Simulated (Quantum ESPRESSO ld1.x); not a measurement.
Ac LXVIII, configuration [Ne] 3s1.5 3p6 3d4 4s0.5 (fractional occupations, a model configuration). Method: Dirac Kohn-Sham, HCTH/120, spin-unpolarised, spherical densities, point nucleus; open shells fill j = l - 1/2 first; computed with ld1.x of Quantum ESPRESSO 7.5.

Unscreened Slater integrals over Kohn-Sham orbitals (hartree). Large and small components are both included. Empty in this configuration: 3d5/2.

integral           value
F0(4s1/2,4s1/2)   3.1559
F0(4s1/2,3d3/2)   3.9559
G2(4s1/2,3d3/2)  0.37998
F0(4s1/2,3p3/2)   3.8410
G1(4s1/2,3p3/2)  0.41039
F0(4s1/2,3p1/2)   3.9301
G1(4s1/2,3p1/2)  0.41486
F0(4s1/2,3d5/2)   3.9285
G2(4s1/2,3d5/2)  0.38554
F0(3d3/2,3d3/2)   6.8930
F2(3d3/2,3d3/2)   3.5302
F0(3d3/2,3p3/2)   6.2392
F2(3d3/2,3p3/2)   2.9107
G1(3d3/2,3p3/2)   2.9240
G3(3d3/2,3p3/2)   1.9821
F0(3d3/2,3p1/2)   6.6261
G1(3d3/2,3p1/2)   3.5753
F0(3d3/2,3d5/2)   6.7734
F2(3d3/2,3d5/2)   3.4885
G2(3d3/2,3d5/2)   3.3845
G4(3d3/2,3d5/2)   2.1909
F0(3p3/2,3p3/2)   5.8649
F2(3p3/2,3p3/2)   2.9019
F0(3p3/2,3p1/2)   6.1588
G2(3p3/2,3p1/2)   2.8732
F0(3p3/2,3d5/2)   6.1526
F2(3p3/2,3d5/2)   2.9278
G1(3p3/2,3d5/2)   3.0130
G3(3p3/2,3d5/2)   2.0440
F0(3p1/2,3p1/2)   6.5267
F0(3p1/2,3d5/2)   6.5205
G3(3p1/2,3d5/2)   2.3255
F0(3d5/2,3d5/2)   6.6624
F2(3d5/2,3d5/2)   3.4569
F4(3d5/2,3d5/2)   2.2395

The run behind this took 0.95 s on one thread (processor not recorded).
